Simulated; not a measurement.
Harmonic frequencies (cm⁻¹) at PBE0-D4/def2-TZVP from the program: 160, 160, 170, 173, 173, 226, 226, 640, 640, 654, 731, 4022.

Each molecule was computed in one conformer, which needn't be the lowest.

Which molecule is it?
A. `[OH][Hf]([Cl])([Cl])[I]`
B. `C#[C][Hf]([F])([F])[F]`
C. `[F][Hf]([F])([F])[Cl]`
D. `[OH][Hf]([F])([F])[F]`

D.

Wall-clock times of runs on species here: PBE0-D4/def2-TZVP vibrational analysis (4 runs), 41 s to 2.4 min each. They ran on 4 threads of various Arm Neoverse and Intel Xeon processors (where recorded). Some shared hosts; development build.
